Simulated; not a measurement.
Species: the seaborgium ion Sg+. Configuration: [Rn] 5f14 6d3 7s2 (the NIST ground configuration). All-electron calculation, scalar-relativistic Kohn-Sham, PBE, spin-polarised, spherical densities, point nucleus; open shells are filled with parallel spins first (spin-orbit coupling, left out, can overturn this in heavy ions); hard spherical wall at 3.5 bohr. Program: a radial shooting solver on a logarithmic mesh with Libxc functionals.

Unscreened Slater integrals over Kohn-Sham orbitals (cm^-1). They are taken over the spin-up orbitals. Empty in this configuration: 7p.

integral    value
F0(7s,7s)   93249
F0(7s,6d)   98840
G2(7s,6d)   39402
F0(7s,5f)  114360
G3(7s,5f)  8153.1
F0(7s,6p)  106310
G1(7s,6p)   17381
F0(7s,7p)   91014
G1(7s,7p)   53192
F0(6d,6d)  108250
F2(6d,6d)   61151
F4(6d,6d)   41973
F0(6d,5f)  130710
F2(6d,5f)   40834
F4(6d,5f)   20776
G1(6d,5f)   17389
G3(6d,5f)   14425
G5(6d,5f)   11271
F0(6d,6p)  120490
F2(6d,6p)   61054
G1(6d,6p)   68865
G3(6d,6p)   43627
F0(6d,7p)   96130
F2(6d,7p)   47586
G1(6d,7p)   22993
G3(6d,7p)   21646
F0(5f,5f)  228890
F2(5f,5f)  114830
F4(5f,5f)   75692
F6(5f,5f)   55889
F0(5f,6p)  166660
F2(5f,6p)   68573
G2(5f,6p)   38086
G4(5f,6p)   29087
F0(5f,7p)  114010
F2(5f,7p)   31649
G2(5f,7p)   10049
G4(5f,7p)  9253.6
F0(6p,6p)  143150
F2(6p,6p)   78418
F0(6p,7p)  104290
F2(6p,7p)   41974
G0(6p,7p)  9397.9
G2(6p,7p)   14254
F0(7p,7p)   89603
F2(7p,7p)   49425

Derived for the open shells (J is the average intra-shell exchange parameter used in DFT+U). 6d: Racah B = F2/49 - 5 F4/441 = 772.1 cm^-1, C = 35 F4/441 = 3331 cm^-1, C/B = 4.31, F4/F2 = 0.686, J = (F2 + F4)/14 = 7366 cm^-1.

Run time: the run behind this needed 0.42 s (wall time) on one thread (processor not recorded).
